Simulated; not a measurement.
Reactions of C₃H₆OZn (`C=[C](C)[Zn][OH]`).

Isolated molecules relaxed with PBE0-D4/def2-TZVP; ΔE leaves out vibrations. CCSD(T)/CBS is the MP2 limit (def2-TZVPP, def2-QZVPP) plus CCSD(T) − MP2 in def2-TZVPP, frozen cores. This one scheme is used for every species, atoms too. For atomizations the MP2-based limit and the directly extrapolated one differ by several kJ/mol either way, and by 10 to 25 for some Ge, Se and Sn compounds, so smaller differences from it don't rank the levels. DFT in def2-TZVPP. Open shells (•) are unrestricted, without spin–orbit coupling. Spin–orbit coupling would lower the free atoms: a little for C, O. Bonds to Se, Zn are less sure, by a few kJ/mol each and by 10 to 20 or more in all where they break to atoms, as the def2 sets lack core-valence functions. Scalar relativity is left out up to krypton. One conformer a species, not always the lowest.

```json
{"reaction": "`C=[C](C)[Zn][OH]` + `[SiH3]N[SiH3]` → `[OH][Zn][N]([SiH3])[SiH3]` + `C=CC`", "CCSD(T)/CBS(def2) (kJ/mol)": "?"}
{"reaction": "`C=[C](C)[Zn][OH]` + H₂Se → `[OH][Zn][SeH]` + `C=CC`", "CCSD(T)/CBS(def2) (kJ/mol)": "-130"}
{"reaction": "`C=[C](C)[Zn][OH]` + CH₃OH → `C[O][Zn][OH]` + `C=CC`", "CCSD(T)/CBS(def2) (kJ/mol)": "-40"}
{"reaction": "`C=[C](C)[Zn][OH]` → `[CH3][Zn][CH2]C=O`", "CCSD(T)/CBS(def2) (kJ/mol)": "31"}
{"reaction": "`C=[C](C)[Zn][OH]` + CH₃SH → `C[S][Zn][OH]` + `C=CC`", "CCSD(T)/CBS(def2) (kJ/mol)": "?"}
{"reaction": "`C=[C](C)[Zn][OH]` + `O[SiH3]` → `[OH][Zn][O][SiH3]` + `C=CC`", "CCSD(T)/CBS(def2) (kJ/mol)": "-73"}
{"reaction": "`C=[C](C)[Zn][OH]` → `[ZnH][CH2]C1CO1`", "CCSD(T)/CBS(def2) (kJ/mol)": "?"}
{"reaction": "`C=[C](C)[Zn][OH]` → 3 C• + 6 H• + O• + Zn (atom)", "CCSD(T)/CBS(def2) (kJ/mol)": "4091"}
{"reaction": "`C=[C](C)[Zn][OH]` + H₂S → `[OH][Zn][SH]` + `C=CC`", "CCSD(T)/CBS(def2) (kJ/mol)": "-110"}
```

Q: Fill in the missing values. (An estimate is asked.)

A: The calculation gave: `C=[C](C)[Zn][OH]` + `[SiH3]N[SiH3]` → `[OH][Zn][N]([SiH3])[SiH3]` + `C=CC`: -55.0 kJ/mol; `C=[C](C)[Zn][OH]` + CH₃SH → `C[S][Zn][OH]` + `C=CC`: -98.0 kJ/mol; `C=[C](C)[Zn][OH]` → `[ZnH][CH2]C1CO1`: +166.6 kJ/mol.

Largest T1 diagnostic: 0.017, for Zn (atom).

Wall times of runs on species here (3 to 12 atoms): PBE0-D4/def2-TZVPP single point (16 runs), 0.25 to 4.3 s each on 2 to 4 threads, plus one NVIDIA H100 GPU for 2 of the runs; MP2/def2-QZVPP single point (2 runs), 4.3 to 7.5 s each on 2 threads; CCSD(T)/def2-QZVPP single point (5 runs), 7.5 to 87 s each on 2 to 4 threads, plus one NVIDIA H100 GPU for one of the runs; PBE0-D4/def2-TZVP vibrational analysis (13 runs), 2.9 s to 2.8 min each on 2 to 4 threads. They ran on various AMD EPYC, Arm Neoverse and Intel Xeon processors (where recorded). Some hosts and some GPUs were shared, and the program was a development build.
